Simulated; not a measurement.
`[F][Zn][Br]` + CH₃SH → `C[S][Zn][Br]` + H–F at 600 K and 1 bar (ligand exchange at a Zn–F bond).

Computed with an electronic-structure code on PBE0-D4/def2-TZVP structures; ΔE is electronic, products minus reactants. CCSD(T)/CBS adds triple-zeta CCSD(T) − MP2 to the extrapolated MP2 energy (def2 sets, frozen cores). This one scheme is used for every species. For Br outer-core shells are correlated without core-valence functions, which leaves a few kJ/mol of doubt a bond. Scalar relativity is left out up to krypton. Each species was taken in one conformer, which may not be the lowest.

```tsv
species	CCSD(T)/CBS energy (Eh)	H − E (kJ/mol)	S (J/(mol·K))
`[F][Zn][Br]`	-4451.58211	38.8	323.2
CH₃SH	-438.22835	152.3	296.8
`C[S][Zn][Br]`	-4789.42259	154.6	429.5
H–F	-100.39570	42.3	194.0
```

H − E and S are ideal-gas, rigid-rotor, harmonic terms from PBE0-D4/def2-TZVP, for one conformer and one mirror image of each species. 1 Eh = 2625.50 kJ/mol, R = 8.31446 J/(mol·K).

**Question.** By hand: ΔE, ΔH, ΔS and ΔG.

**Answer.** ΔE = (-4789.42259) + (-100.39570) − (-4451.58211) − (-438.22835) = -0.00783 Eh = -20.6 kJ/mol. Δ(H − E) = 154.6 + 42.3 − 38.8 − 152.3 = 5.8, so ΔH = -14.8 kJ/mol. ΔS = 429.5 + 194.0 − 323.2 − 296.8 = 3.5 J/(mol·K). ΔG = -14.8 − 600 × (3.5)/1000 = -16.9 kJ/mol.

**Question.** By hand: the equilibrium constant, and the temperature at which ΔG would vanish if ΔH and ΔS stayed fixed.

**Answer.** log₁₀ K = −ΔG/(RT ln 10) = 1.5. ΔH and −TΔS have one sign here, so there is no such temperature. One of them is within its doubt of zero, so this could turn.

The number of gas molecules stays the same, so ΔS is small and ΔH decides. A doubt of 5 kJ/mol in ΔE shifts log₁₀ K by 0.4 here. Other conformers and mirror images would add mixing entropy, several J/(mol·K) or more a flexible species. These are equilibria of isolated gas molecules and say nothing of rates. Largest T1 diagnostic: 0.014 (customary marks: 0.02 for closed shells, 0.045 for open ones).

Wall-clock times of runs on species here (2 to 7 atoms): PBE0-D4/def2-TZVP relaxation (4 runs), 0.76 to 27 s each; PBE0-D4/def2-TZVP vibrational analysis (4 runs), 1.2 to 73 s each. They ran on 2 to 4 threads of various Arm Neoverse and Intel Xeon processors (where recorded). Some hosts were shared, and the program was a development build.
